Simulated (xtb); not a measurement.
xtb input (GFN2-xTB):

```bash
xtb mol.xyz --gfn 2 --sp --chrg 1 --uhf 1
```
mol.xyz:
```
3

Ge     0.00178174    -0.00229427     0.34278814
F      0.71184924     1.29400621    -0.60448421
F     -0.71818432    -1.28584881    -0.61431806
```

End of the output:

```
         :::::::::::::::::::::::::::::::::::::::::::::::::::::
         ::                     SUMMARY                     ::
         :::::::::::::::::::::::::::::::::::::::::::::::::::::
         :: total energy             -10.896214572203 Eh    ::
         :: gradient norm              0.025688185045 Eh/a0 ::
         :: HOMO-LUMO gap              5.511352383185 eV    ::
         ::.................................................::
         :: SCC energy               -10.901662574847 Eh    ::
         :: -> isotropic ES            0.114708726015 Eh    ::
         :: -> anisotropic ES          0.000589384371 Eh    ::
         :: -> anisotropic XC         -0.001432476533 Eh    ::
         :: -> dispersion             -0.000733224826 Eh    ::
         :: repulsion energy           0.005448002643 Eh    ::
         :: add. restraining           0.000000000000 Eh    ::
         :: total charge               1.000000000001 e     ::
         :::::::::::::::::::::::::::::::::::::::::::::::::::::

           -------------------------------------------------
          |                Property Printout                |
           -------------------------------------------------

    * Orbital Energies and Occupations

         #    Occupation            Energy/Eh            Energy/eV
      -------------------------------------------------------------
         1        2.0000           -1.1757185             -31.9929
         2        2.0000           -1.1534831             -31.3879
         3        2.0000           -1.0168719             -27.6705
         4        2.0000           -0.8673756             -23.6025
         5        2.0000           -0.8630620             -23.4851
         6        2.0000           -0.8586685             -23.3656
         7        2.0000           -0.8536762             -23.2297
         8        2.0000           -0.8465211             -23.0350
         9        1.0000           -0.8085460             -22.0017 (HOMO)
        10                         -0.6060075             -16.4903 (LUMO)
Note: The following floating-point exceptions are signalling: IEEE_UNDERFLOW_FLAG IEEE_DENORMAL
normal termination of xtb
        11                         -0.5152576             -14.0209
        12                         -0.4841170             -13.1735
        13                         -0.4066874             -11.0665
        14                         -0.3676822             -10.0051
        15                         -0.3634240              -9.8893
        16                         -0.0328118              -0.8929
        17                          0.3580129               9.7420
      -------------------------------------------------------------
                  HL-Gap            0.2025385 Eh            5.5114 eV
             Fermi-level           -0.7674050 Eh          -20.8822 eV

     #   Z          covCN         q      C6AA      α(0)
     1  32 Ge       1.430     0.788   243.812    32.912
     2   9 F        0.715     0.106     8.519     3.447
     3   9 F        0.715     0.106     8.519     3.447

 Mol. C6AA /au·bohr⁶  :        436.232393
 Mol. C8AA /au·bohr⁸  :      29324.868479
 Mol. α(0) /au        :         39.805719

Wiberg/Mayer (AO) data.
largest (>0.10) Wiberg bond orders for each atom

 ---------------------------------------------------------------------------
     #   Z sym  total        # sym  WBO       # sym  WBO       # sym  WBO
 ---------------------------------------------------------------------------
     1  32 Ge   2.543 --     3 F    1.271     2 F    1.271
     2   9 F    1.569 --     1 Ge   1.271     3 F    0.298
     3   9 F    1.569 --     1 Ge   1.271     2 F    0.298
 ---------------------------------------------------------------------------

Topologies differ in total number of bonds
Writing topology from bond orders to xtbtopo.mol

molecular dipole:
                 x           y           z       tot (Debye)
 q only:        0.001      -0.002       0.267
   full:        0.004      -0.005       0.801       2.037
molecular quadrupole (traceless):
                xx          xy          yy          xz          yz          zz
 q only:       -0.548       1.046       0.759       0.009       0.001      -0.211
  q+dip:       -0.668       0.623       0.111       0.011      -0.006       0.557
   full:        0.462      -1.420      -1.313      -0.007      -0.007       0.851

           -------------------------------------------------
          | TOTAL ENERGY              -10.896214572203 Eh   |
          | GRADIENT NORM               0.025688185045 Eh/α |
          | HOMO-LUMO GAP               5.511352383185 eV   |
           -------------------------------------------------

------------------------------------------------------------------------
------------------------------------------------------------------------
 total:
 SCF:
```
